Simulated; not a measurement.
CH₈AlNSi, SMILES `[NH2][AlH][CH2][SiH3]`. Charge 0, multiplicity 1.

Z-matrix (Å, degrees):
```
C
Al 1 1.952
Si 1 1.861 2 113.9
H 1 1.097 2 108.5 3 -120.4
H 1 1.095 2 109.6 3 123.2
N 2 1.767 1 118.2 3 47.6
H 2 1.585 1 124.0 3 -132.1
H 3 1.490 1 113.2 2 179.1
H 3 1.491 1 110.2 2 -60.5
H 3 1.490 1 110.6 2 58.3
H 6 1.007 2 125.1 1 -1.6
H 6 1.007 2 124.7 1 179.6
```

(1) List the harmonic frequencies (cm⁻¹, unscaled) at PBE0-D4/def2-TZVP. (Best estimate.)

(2) Is this a minimum?

(3) Give the ideal-gas thermochemistry at 298.15 K and 1 bar (rigid rotor, harmonic oscillator; point group C1, symmetry number 1).

(4) Rotational constants (cm⁻¹)?

## Answers

(1) The calculation gave: 30, 106, 124, 222, 357, 439, 453, 516, 531, 549, 674, 720, 739, 756, 838, 938, 950, 958, 964, 995, 1379, 1568, 1928, 2201, 2203, 2205, 3044, 3103, 3606, 3697.

(2) Yes, all 30 modes are real.

(3) Zero-point energy 220.1 kJ/mol; H(298) − E = 243.2 kJ/mol; entropy 362.5 J/(mol·K), of which translation 164.9, rotation 111.7, vibration 85.9; G(298) − E = 135.1 kJ/mol. Modes under 100 cm⁻¹ are hindered rotations or soft bends, so the harmonic entropy is rough.

(4) 0.2656, 0.07328, 0.06139.

Wall-clock times of runs on this molecule (12 atoms): PBE0-D4/def2-TZVP relaxation, 1.9 min; PBE0-D4/def2-TZVP vibrational analysis, 2.4 min. They ran on 4 threads of virtual AMD Turin. The hosts were shared with other jobs. The program was a development build.
